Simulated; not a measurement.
All-electron atom: Md+ in [Rn] 5f13 7s1.

Method: scalar-relativistic Kohn-Sham, PBE, spin-polarised, spherical densities, point nucleus; open shells are filled with parallel spins first (spin-orbit coupling, left out, can overturn this in heavy ions); computed with a radial shooting solver on a logarithmic mesh with Libxc functionals.

Energy parts (hartree):
total: -35653.7683
kinetic: 44093.6052
electron-nucleus: -92247.9709
Hartree: 13061.9663
exchange-correlation: -561.3688

Orbitals (lengths in bohr, moments of r in powers of bohr; r(max) is where P^2 peaks):
orbital  occ.  eigenvalue (hartree)    r(max)      <r^2>
1s up       1             -5391.112  0.006740  0.0001975
1s down     1             -5391.112  0.006740  0.0001975
2s up       1             -1046.149   0.04142   0.002916
2s down     1             -1046.149   0.04142   0.002916
2p up       3             -834.2563   0.03660   0.002774
2p down     3             -834.2560   0.03660   0.002774
3s up       1             -271.8309    0.1182    0.01875
3s down     1             -271.8256    0.1182    0.01875
3p up       3             -214.3286    0.1237    0.02106
3p down     3             -214.3229    0.1237    0.02106
3d up       5             -172.0752    0.1016    0.01770
3d down     5             -172.0706    0.1016    0.01770
4s up       1             -72.98221    0.2622    0.08491
4s down     1             -72.97865    0.2622    0.08491
4p up       3             -54.30902    0.2855     0.1023
4p down     3             -54.30606    0.2855     0.1023
4d up       5             -38.20634    0.2879     0.1106
4d down     5             -38.20299    0.2879     0.1105
4f up       7             -22.02679    0.2458     0.1041
4f down     7             -22.02156    0.2458     0.1041
5s up       1             -16.99163    0.5324     0.3446
5s down     1             -16.97605    0.5323     0.3444
5p up       3             -10.99911    0.5983     0.4486
5p down     3             -10.97933    0.5982     0.4483
5d up       5              -5.46389    0.6662     0.6045
5d down     5              -5.44113    0.6659     0.6042
6s up       1              -2.54390     1.116      1.683
6s down     1              -2.52324     1.116      1.685
6p up       3              -1.19149     1.373      2.838
6p down     3              -1.17262     1.374      2.826
5f up       7              -0.46259    0.8042      1.468
5f down     6              -0.43940    0.8039      1.465
7s up       1              -0.36868     2.970      13.24
7s down     0              -0.33608     2.963      12.94

The highest occupied level is 7s up at -10.032 eV. For comparison, the ionisation energy in NIST's Atomic Spectra Database is 12.4 eV (semi-empirical). In exact Kohn-Sham theory the highest level is minus the ionisation energy, but local and semilocal functionals leave it too shallow, through self-interaction and a potential that decays too fast; potentials with the right tail come closer. Spin moment in Bohr magnetons: 2.

Run time: the calculation behind this took 0.44 s of wall time on one thread (processor not recorded).
